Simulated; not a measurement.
Species: Pa14+. Configuration: [Xe] 4f14 5d8 5f1 (not the ground configuration).

Calculated with a radial shooting solver on a logarithmic mesh with Libxc functionals: Dirac Kohn-Sham, PBEsol, spin-unpolarised, spherical densities, point nucleus; open shells are shared between the two j in proportion to 2j + 1.

Energy parts (eV):
part                       energy
total                  -741163.71
kinetic                 904378.01
electron-nucleus      -1891741.44
Hartree                 258545.42
exchange-correlation    -12345.70

Orbitals (lengths in bohr, moments of r in powers of bohr):
orbital      occ.  eigenvalue (eV)   <1/r>
1s1/2           2        -112999.6   120.6
2s1/2           2        -21210.13   30.40
2p1/2           2        -20450.49   30.29
2p3/2           4        -16824.33   22.50
3s1/2           2        -5509.380   11.07
3p1/2           2        -5165.165   10.96
3p3/2           4        -4331.857   8.902
3d3/2           4        -3786.211   8.807
3d5/2           6        -3616.164   8.387
4s1/2           2        -1566.804   4.744
4p1/2           2        -1412.432   4.630
4p3/2           4        -1195.834   3.921
4d3/2           4        -949.7287   3.742
4d5/2           6        -909.7139   3.595
4f5/2           6        -586.4626   3.327
4f7/2           8        -576.1015   3.272
5s1/2           2        -519.4734   2.124
5p1/2           2        -459.2375   2.018
5p3/2           4        -406.2156   1.767
5d3/2         3.2        -316.0434   1.579
5d5/2         4.8        -307.5517   1.531
5f5/2    0.428571        -205.7205   1.224
5f7/2    0.571429        -204.1454   1.211
6s1/2           0        -237.4134   1.068
6p1/2           0        -214.4184   1.006
6p3/2           0        -198.1700  0.9156

The highest occupied level is 5f7/2 at -204.15 eV. The configuration is held as typed, so some empty levels lie below it. Summed over all electrons, <r^2> = 17.81 bohr^2, which gives a Langevin (diamagnetic) susceptibility term of -14.1 x 10^-6 cm^3/mol. The density falls to 0.001 e/bohr^3 at r = 2.14 bohr.

Time and hardware: the run behind this took 0.15 s on one thread (processor not recorded).
